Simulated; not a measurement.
Consider the ligand exchange at a Ge–C bond: `[GeH3][CH]1BOB1` + `[NH2][GeH2][F]` → `[F][GeH2][NH][GeH3]` + `B1CBO1`.

Calculated with an electronic-structure code (gas phase, PBE0-D4/def2-TZVP geometries, no zero-point term in ΔE). CBS: MP2 limit from def2 TZ/QZ plus the TZ coupled-cluster correction, frozen cores. DFT in def2-TZVPP. For Ge outer-core shells are correlated without core-valence functions, which leaves a few kJ/mol of doubt a bond. Scalar relativity is left out up to krypton. Each species was taken in one conformer, which may not be the lowest.

```
             level  ΔE (kJ/mol)
           r2SCAN0          3.1
CCSD(T)/def2-TZVPP          1.9
```

(1) What does CCSD(T)/CBS give? (Best estimate.)

(2) What do rigid-rotor, harmonic-oscillator terms from PBE0-D4/def2-TZVP frequencies (298.15 K, 1 bar) make of the CCSD(T)/CBS value? (Estimate.)

Largest T1 diagnostic among the species: 0.014.

Answers

(1) Computed: +2.7 kJ/mol. The listed levels differ from it by 0.4, -0.8 kJ/mol.

(2) Computed: ΔZPE = -2.3 kJ/mol, ΔH = +0.5 kJ/mol, ΔS = 5 J/(mol·K), ΔG = -0.9 kJ/mol. Modes under 50 cm⁻¹ make the entropy rough.

Leaving LDA and LC-ωPBE aside and taking each functional with its dispersion term where it has one, the values, not all of them listed here, spread over 10.9 kJ/mol, from BHLYP-D4 to revPBE-D4. From BLYP to BHLYP (50 % exact exchange), in def2-TZVPP and without D4, ΔE moves by −3.4 kJ/mol. At CCSD(T), def2-SVP lies −8.9 kJ/mol from the extrapolated value and def2-TZVPP −0.8 kJ/mol.

CCSD(T)/CBS has its own doubt, a few kJ/mol and more with outer-core shells, so smaller differences from it don't rank the levels.

Wall-clock times of runs on species here (7 to 11 atoms): revPBE-D4/def2-TZVPP single point (4 runs), 1.2 to 2.8 s each on 2 to 4 threads; PBE0-D4/def2-TZVP vibrational analysis (4 runs), 45 to 98 s each on 2 to 4 threads, plus one NVIDIA H100 GPU for one of the runs. They ran on various AMD EPYC, Arm Neoverse and Intel Xeon processors. The hosts and some GPUs were shared, and the program was a development build.
